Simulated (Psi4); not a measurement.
Li2, charge +1, doublet, at a GFN2-xTB geometry (such geometries of metal compounds can be far from the true shape) (a state made from the parent by changing its charge; the spin is typed, not shown lowest).

Input for Psi4:
```
memory 2 GB

molecule mol {
1 2
Li   -0.000000   -0.000000   -1.370322
Li    0.000000    0.000000    1.370322
}

set {
  basis def2-svp
  reference uks
}

energy('pbe')
print_variables()
```

### Question
What does this run give for the total energy, <S^2>?

### Answer

```json
{
  "total_energy": "-14.7479 Eh",
  "<S^2>": "0.750"
}
```

These values belong to the state on which the SCF converged, which isn't shown to be the lowest.
